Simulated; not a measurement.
The numbers below are computed, except where a source is named.
Ionisation ladder of radium, from Ra XLV to Ra LXVI. Each ion is in the ground configuration listed by NIST, and IE = E(next ion) - E(this ion). Level of theory: scalar-relativistic Kohn-Sham, PBE, spin-polarised, spherical densities, finite nucleus; open shells are filled with parallel spins first (spin-orbit coupling, left out, can overturn this in heavy ions); Fermi nuclear charge, rms radius 5.7211 fm (a radial shooting solver on a logarithmic mesh with Libxc functionals).

species        configuration  IE, Delta-SCF (eV)  -e(HOMO) (eV)     HOMO  <r> HOMO (bohr)  IE, NIST (eV)       kind  error (eV)
Ra XLV              [Kr] 4d8              2358.6         2327.2  4d down            0.336           2338     theory       +20.6
Ra XLVI             [Kr] 4d7              2425.0         2393.4  4d down            0.334           2409     theory       +16.0
Ra XLVII            [Kr] 4d6              2491.5         2459.8  4d down            0.332           2477     theory       +14.5
Ra XLVIII           [Kr] 4d5              2576.1         2543.5    4d up            0.330           2544     theory       +32.1
Ra XLIX             [Kr] 4d4              2644.9         2612.1    4d up            0.328           2662     theory       -17.1
Ra L                [Kr] 4d3              2714.1         2681.1    4d up            0.326           2731     theory       -16.9
Ra LI               [Kr] 4d2              2783.6         2750.5    4d up            0.324           2806     theory       -22.4
Ra LII              [Kr] 4d1              2853.3         2820.1    4d up            0.322           2876     theory       -22.7
Ra LIII                 [Kr]              3224.6         3192.7       4p            0.324           3155     theory       +69.6
Ra LIV     [Ar] 3d10 4s2 4p5              3292.9         3261.2  4p down            0.323           3224     theory       +68.9
Ra LV      [Ar] 3d10 4s2 4p4              3360.5         3329.1  4p down            0.321           3298     theory       +62.5
Ra LVI     [Ar] 3d10 4s2 4p3              3447.9         3415.2    4p up            0.320           3368     theory       +79.9
Ra LVII    [Ar] 3d10 4s2 4p2              3517.6         3485.1    4p up            0.318           3682     theory      -164.4
Ra LVIII   [Ar] 3d10 4s2 4p1              3586.4         3554.4    4p up            0.317           3762     theory      -175.6
Ra LIX         [Ar] 3d10 4s2              3979.8         3946.2       4s            0.305           3959     theory       +20.8
Ra LX          [Ar] 3d10 4s1              4059.1         4025.2    4s up            0.304           4040  semi-emp.       +19.1
Ra LXI             [Ar] 3d10              6630.4         6555.0       3d            0.141           6565     theory       +65.4
Ra LXII             [Ar] 3d9              6790.0         6714.1  3d down            0.140           6718     theory       +72.0
Ra LXIII            [Ar] 3d8              6950.4         6874.2  3d down            0.140           6881     theory       +69.4
Ra LXIV             [Ar] 3d7              7111.6         7035.1  3d down            0.139           7056     theory       +55.6
Ra LXV              [Ar] 3d6              7273.2         7196.6  3d down            0.138           7222     theory       +51.2
Ra LXVI             [Ar] 3d5              7482.1         7402.7    3d up            0.137           7380     theory      +102.1

Reference values: NIST Atomic Spectra Database (exp. = measured, semi-emp. = semi-empirical, theory = theoretical value adopted there). The ionisation energy per charge of the ion left behind rises most, in proportion, at Ra LXI ([Ar] 3d10), from 67.652 to 108.69 eV. Open shells are spherical and high-spin; term and fine-structure splittings are not resolved. Spin-orbit splitting is averaged out at the scalar-relativistic level.

Timing: 23 timed runs behind this needed 0.13 to 0.2 s of wall time each (median 0.17 s), on one thread (processor not recorded).
